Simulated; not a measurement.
Results of a calculation; reference values are marked as such.
Q: These are the eigenvalues of the occupied orbitals of an atom or ion with whole-number occupations (eV). Level of theory: Dirac Kohn-Sham, PBE, spin-unpolarised, spherical densities, finite nucleus; Fermi nuclear charge, rms radius of each element as measured or else 0.836 A^(1/3) + 0.57 fm (a radial shooting solver on a logarithmic mesh with Libxc functionals).

1s1/2: -138609.5
2s1/2: -26654.42
2p1/2: -25807.62
2p3/2: -20258.55
3s1/2: -6897.600
3p1/2: -6501.763
3p3/2: -5198.786
3d3/2: -4573.511
3d5/2: -4321.178
4s1/2: -1844.867
4p1/2: -1660.568
4p3/2: -1308.517
4d3/2: -1016.650
4d5/2: -953.7862
4f5/2: -569.1934
4f7/2: -551.8483
5s1/2: -437.8702
5p1/2: -362.1029
5p3/2: -271.8740
5d3/2: -160.7461
5d5/2: -147.3626
6s1/2: -78.9374
6p1/2: -56.1930
6p3/2: -41.6400
5f5/2: -26.8395
5f7/2: -24.9741
7p1/2: -13.6106
7p3/2: -11.7333

Which element is it, and in what charge state? The configuration may be excited. Open shells, if any, are shared by 2j + 1.

A: Z = 99, einsteinium, charge +2: Es2+ in [Xe] 4f14 5d10 5f11 6s1 6p6 7p1. The list shows which subshells hold electrons but not how many an open one holds; the 1s level, -5093.8 hartree, gives Z - s = 100.9 by -(Z - s)^2/2, which with screening and relativity narrows Z to a few neighbours, and the depths of the outer levels then fix element, charge and occupations together.

The calculation behind this needed 0.24 s (wall time) on one thread (processor not recorded).
